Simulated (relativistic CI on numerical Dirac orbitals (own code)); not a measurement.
# Slater and spin-orbit integrals, Hs59+

Computed by Dirac-Coulomb-Breit CI, orbitals from a KLI potential per configuration, model QED, unscaled Slater integrals (own radial code, finite nucleus).

Slater integrals F^k, G^k are unscaled and averaged over j, outside the closed core [Ar] 3d10; ζ comes from projecting the Hamiltonian with its Breit term on Σ l·s of the shell.

- 4s2.4p6.4d10.4f3: F^2(4f,4f) = 453600, F^4(4f,4f) = 298330, F^6(4f,4f) = 219060, ζ(4f) = 84938 cm⁻¹; <r>(4f) = 0.236, <r^2>(4f) = 0.06303 (bohr units).
- 4s2.4p6.4d9.4f4: ζ(4d) = 385910, F^2(4f,4f) = 453020, F^4(4f,4f) = 297930, F^6(4f,4f) = 218760, F^2(4d,4f) = 391500, F^4(4d,4f) = 253470, G^1(4d,4f) = 382850, G^3(4d,4f) = 269190, G^5(4d,4f) = 199360, ζ(4f) = 84471 cm⁻¹; <r>(4d) = 0.2568, <r^2>(4d) = 0.07562, <r>(4f) = 0.2363, <r^2>(4f) = 0.06317 (bohr units).
- 4s2.4p5.4d10.4f4: ζ(4p) = 3.6394e+06, F^2(4f,4f) = 453040, F^4(4f,4f) = 297930, F^6(4f,4f) = 218770, F^2(4p,4f) = 400710, G^2(4p,4f) = 310820, G^4(4p,4f) = 229630, ζ(4f) = 84276 cm⁻¹; <r>(4p) = 0.2519, <r^2>(4p) = 0.07248, <r>(4f) = 0.2363, <r^2>(4f) = 0.06317 (bohr units).

Averages of the first 10 configurations, taken without configuration mixing, which lowers the lowest level and can move excited configurations by several eV; other configurations of the list can lie among them:

```csv
Configuration,Parity,States,Average energy above the lowest level (eV)
4s2.4p6.4d10.4f3,odd,364,74.6
4s2.4p6.4d9.4f4,even,10010,539.8
4s2.4p5.4d10.4f4,odd,6006,1183.3
4s2.4p6.4d10.4f2.5s,even,182,742.7
4s2.4p6.4d10.4f2.5p,odd,546,1033.3
4s2.4p6.4d10.4f.5s2,odd,14,1430.3
4s.4p6.4d10.4f4,even,2002,1862.4
4s2.4p6.4d9.4f3.5s,odd,7280,1202.7
4s2.4p6.4d10.4f.5s.5p,even,168,1716.0
4s2.4p6.4d10.4f2.5d,even,910,1313.4
```

The calculation behind this needed 2.1 s (wall time) on one thread (processor not recorded).
